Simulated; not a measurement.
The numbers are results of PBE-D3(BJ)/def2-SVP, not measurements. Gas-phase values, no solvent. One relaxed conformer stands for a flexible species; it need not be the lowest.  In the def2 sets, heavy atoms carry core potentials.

Reference species: football cage [(HSn)11(methylSn)O14(OH)6]2+, five-coordinate site (charge +2, multiplicity 1).

```
Property                                    Value
--------------------------------------  ---------
HOMO                                    -12.04 eV
vertical electron affinity (Delta-SCF)    6.77 eV
```

Changed species: football cage [(HSn)11(allylSn)O14(OH)6]2+, five-coordinate site (Y = allyl; the reference has Y = methyl).

### Question
What does the change do to the HOMO and vertical electron affinity (Delta-SCF)?

### Answer
the HOMO rises by 1.22 eV, to -10.82 eV; the vertical electron affinity (Delta-SCF) is nearly the same.
